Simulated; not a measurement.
Q: The francium ion Fr+, [Rn]. Method: non-relativistic Kohn-Sham, exchange-only B88, spin-polarised, spherical densities, point nucleus; computed with a radial shooting solver on a logarithmic mesh with Libxc functionals. Every spin shell is full or empty, so the densities are truly spherical. Functionals are evaluated on that one density, not self-consistently. Rank these exchange functionals by their error against the exact value of the orbitals, and give that value: LDA, PBE, PBEsol, revPBE, PW86, WC, AM05, B86b, EV93, revTPSS, TASK.

A: Exact: -394.214 hartree. From best to worst, with 100 (|E| - |E exact|)/|E exact| (equal figures are ties): B86b -0.05, revPBE -0.30, PBE -0.38, PW86 -0.46, EV93 -0.58, WC -0.64, revTPSS -0.94, PBEsol -1.78, TASK -1.79, AM05 -3.53, LDA -3.71.

Cost: the run behind this took 0.33 s on one thread (processor not recorded).
